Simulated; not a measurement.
A set of 12 reactions (redistribution), with CCSD(T)/CBS values in kJ/mol:

```tsv
reaction	ΔE
`C=[C]([AlH2])[SnH3]` + `B[SiH2]F` → `F[SiH2][SnH3]` + `B[C](=C)[AlH2]`	-69.6
`[SiH3]NC=S` + `C[CH](C)[Zn][F]` → `C[SiH2]NC=S` + `C[CH2][Zn][F]`	-65.3
`[SiH3][O][Al]([SH])[Cl]` + `SB(S)Cl` → `[SH][Al]([Cl])[Cl]` + `[SiH3]OB(S)S`	-36.8
`[InH2][I]` + `BC(=O)CO` → `O[CH2][InH][I]` + `BC=O`	40.9
`C[SiH2][O][ZnH]` + `C=C[Se][GeH3]` → `C=C[Se][SiH2]C` + `[ZnH][O][GeH3]`	77.3
`[NH2][GaH][SeH]` + `O[SiH2]O[SiH](F)F` → `[NH2][GaH][O][SiH2]O` + `F[SiH](F)[SeH]`	103.2
`C=CB(C)BCl` + `CCO[SiH3]` → `CCOBCl` + `C=CB(C)[SiH3]`	-56.0
`BN=C=O` + `C=C=C(C)BCl` → `BC(C)=C=C` + `O=C=NBCl`	10.9
`N[Si](F)(F)Cl` + `CS[SiH2]S` → `CS[Si](F)(F)Cl` + `N[SiH2]S`	26.3
`C[O][Al]([OH])[Cl]` + `C[O][W](=[O])([F])=[S]` → `C[O][Al]([Cl])[O]C` + `[O]=[W]([OH])([F])=[S]`	21.3
`[CH3][Sb]([CH3])[OH]` + `FC(F)[SiH2][SiH3]` → `[CH3][Sb]([CH3])[SiH3]` + `O[SiH2]C(F)F`	-100.9
`[OH][Zr]([OH])([OH])[F]` + `COBBr` → `[OH][Zr]([OH])([OH])[Br]` + `COBF`	-57.5
```

Calculated with an electronic-structure code (gas phase, PBE0-D4/def2-TZVP geometries, no zero-point term in ΔE). CCSD(T)/CBS is the MP2 limit (def2-TZVPP, def2-QZVPP) plus CCSD(T) − MP2 in def2-TZVPP, frozen cores. This one scheme is used for every species. DFT in def2-TZVPP. Elements past krypton have def2 core potentials. For Br, Ga, Ge, I, In, Sb, Se, Sn, W, Zr outer-core shells are correlated without core-valence functions, which leaves a few kJ/mol of doubt a bond. Scalar relativity is left out up to krypton. Each species was taken in one conformer, which may not be the lowest. Close contacts that the SMILES don't draw, and that count in the energies: O···B 1.73 Å in `BC(=O)CO`.

Task: Give the mean, mean absolute and largest difference (level minus CCSD(T)/CBS, kJ/mol) for: r2SCAN-D4, PBE0-D4, ωB97X-V, PBE0, HF/def2-TZVPP, MP2/def2-TZVPP, CCSD/def2-TZVPP, CCSD(T)/def2-TZVPP, HF/def2-QZVPP, MP2/def2-QZVPP, SCS-MP2/def2-QZVPP, HF/CBS(def2), MP2/CBS(def2), CCSD/CBS(def2). (Estimate.)

Result: The calculation gave: 
```tsv
level	mean	mean absolute	largest
r2SCAN-D4	-0.9	2.8	-6.9
PBE0-D4	-1.2	3.9	13.1
ωB97X-V	0.7	3.7	16.1
PBE0	-0.7	3.7	13.7
HF/def2-TZVPP	1.7	11.0	22.6
MP2/def2-TZVPP	-0.4	2.7	-11.9
CCSD/def2-TZVPP	1.1	2.9	9.8
CCSD(T)/def2-TZVPP	0.5	2.1	6.5
HF/def2-QZVPP	2.0	10.9	23.4
MP2/def2-QZVPP	-0.6	2.5	-10.1
SCS-MP2/def2-QZVPP	0.6	2.0	-5.9
HF/CBS(def2)	2.1	10.9	23.5
MP2/CBS(def2)	-0.9	2.8	-10.0
CCSD/CBS(def2)	0.6	1.8	4.1
```

The largest T1 diagnostic in the set is 0.023, for `[O]=[W]([OH])([F])=[S]` (customary mark 0.02).

CCSD(T)/CBS is a level of theory with its own doubt, and the functionals carry their triple-zeta basis error, so these figures describe this set and don't rank the functionals.

Wall times of runs on species here (4 to 14 atoms): PBE0-D4/def2-TZVPP single point (48 runs), 0.75 to 8.5 s each on 2 to 8 threads, plus one NVIDIA H100 GPU for 2 of the runs; wB97X-V/def2-TZVPP single point (48 runs), 1.9 to 51 s each on 2 to 8 threads, plus one NVIDIA H100 GPU for 2 of the runs; CCSD(T)/def2-QZVPP single point, 40 s on one NVIDIA H100 GPU, with 2 threads; PBE0-D4/def2-TZVP vibrational analysis (34 runs), 18 s to 6.4 min each on 2 to 8 threads, plus one NVIDIA H100 GPU for one of the runs. They ran on various AMD EPYC, Arm Neoverse and Intel Xeon processors (where recorded). Some hosts and some GPUs were shared, so the times are rough. The program was a development build.
